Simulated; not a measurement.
Polarisability of the dubnium ion Db3+, [Rn] 5f14 6d2, at imaginary frequency. All-electron calculation, scalar-relativistic Kohn-Sham, LDA (Slater exchange, Perdew-Wang correlation), spin-unpolarised, spherical densities, finite nucleus; Fermi nuclear charge, rms radius 5.96 fm (estimated from 0.836 A^(1/3) + 0.57 fm). Program: a radial shooting solver on a logarithmic mesh with Libxc functionals. Response by self-consistent Sternheimer equations with the Hartree and adiabatic LDA kernel, the relativistic mass of each level held fixed and spin-orbit coupling left out.

w (hartree)  alpha1(iw) (bohr^3)
0.00266                    10.32
0.0143                     10.31
0.0360                     10.27
0.0697                     10.12
0.118                      9.770
0.186                      9.142
0.280                      8.225
0.413                      7.111
0.605                      5.904
0.892                      4.658
1.35                       3.412
2.12                       2.236
3.59                       1.238
6.94                      0.5139
17.5                      0.1199

Static values: alpha1 = 10.32 bohr^3 (1.530 angstrom^3; uncoupled 16.56). C6 = 66.44, triple-dipole C9 = 431.8 atomic units. One-pole (London) frequency 4 C6 / (3 alpha1^2) = 0.831 hartree, against 1.019 for minus the highest occupied eigenvalue.

Run time: the run behind this took 1.2 s of wall time on one thread (processor not recorded).
